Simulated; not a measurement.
Computed with an electronic-structure code on PBE0-D4/def2-TZVP structures; ΔE is electronic, products minus reactants. CCSD(T)/CBS adds triple-zeta CCSD(T) − MP2 to the extrapolated MP2 energy (def2 sets, frozen cores). This one scheme is used for every species. Functionals use def2-TZVPP. One conformer a species, not always the lowest.

Reaction (ligand exchange at the Si–N bond): `CC[Si](N)(CC)CC` + H–F → `CC[Si](F)(CC)CC` + NH₃

```
  level  ΔE (kJ/mol)
PBE0-D4        -94.9
  BHLYP       -111.7
```

(1) What does CCSD(T)/CBS give? (An estimate is asked.)

Largest T1 diagnostic among the species: 0.010.

Results:

(1) The calculation gave: -96.1 kJ/mol. The listed levels differ from it by 1.2, -15.6 kJ/mol.

Leaving LDA and LC-ωPBE aside and taking each functional with its dispersion term where it has one, the values, not all of them listed here, spread over 18.4 kJ/mol, from B97M-V to revPBE-D4. LDA lies +10.3 kJ/mol from PBE without D4. The D4 term adds +10.1 kJ/mol with B3LYP and +5.9 kJ/mol with PBE0; it sums over pairs of atoms, weighted by their polarisabilities, and B3LYP, whose exchange is more repulsive, gets the larger term. At CCSD(T), def2-SVP lies −3.0 kJ/mol from the extrapolated value and def2-TZVPP −0.6 kJ/mol.

CCSD(T)/CBS has its own doubt, a few kJ/mol and more with outer-core shells, so smaller differences from it don't rank the levels.

B3LYP here is the variant with VWN-RPA as its local correlation; programs differ in this.

Wall-clock times of runs on species here (2 to 25 atoms): PBE0-D4/def2-TZVPP single point (4 runs), 0.15 to 15 s each on 2 to 5 threads, plus one NVIDIA H100 GPU for 2 of the runs; PBE0-D4/def2-TZVP relaxation (4 runs), 0.76 to 45 s each on 2 to 5 threads, plus one NVIDIA H100 GPU for 2 of the runs. The processor was AMD EPYC 7R13 (where recorded). Some hosts and some GPUs were shared, and the program was a development build.
